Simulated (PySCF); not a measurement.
AlH6OP, neutral, multiplicity 1. Atoms are numbered in the order given.

```xyz
9

Al    -0.8897     0.1201     0.6904
H     -0.6544    -0.9460     1.8626
H     -2.1059    -0.0212    -0.3324
O     -0.2668     1.7206     0.8733
H      0.2424     1.9913     1.6385
P      0.8288    -0.8653    -0.9842
H      2.2010    -1.0172    -0.6544
H      0.9896    -0.1850    -2.2180
H      0.5953    -2.1683    -1.4946
```
Charge 0, spin multiplicity 1.

Coordinates come from a PBE0-D3(BJ)/def2-SVP optimisation.

These are PBE0/pcSseg-1 (PySCF) values and carry that method's errors.

GIAO shieldings, no solvent; atoms listed in one row are averaged. δ = σ(ref) − σ: ¹H against TMS (σ = 31.56 ppm); ¹⁷O against H2O (σ = 334.2 ppm); ³¹P against PH3 (σ = 586.6 ppm), references at their B3LYP-D3(BJ)/def2-TZVP geometries, non-relativistic.

**Question.** Estimate the chemical shifts. (An estimate is asked for; the answer gives what the named calculation found.)

**Answer.** 
```tsv
nucleus	atoms	count	δ (ppm)
¹H	H2	1	4.78
¹H	H3	1	4.68
¹H	H7, H8, H9	3	3.48
¹H	H5	1	0.76
¹⁷O	O4	1	13.4
³¹P	P6	1	52.2
```
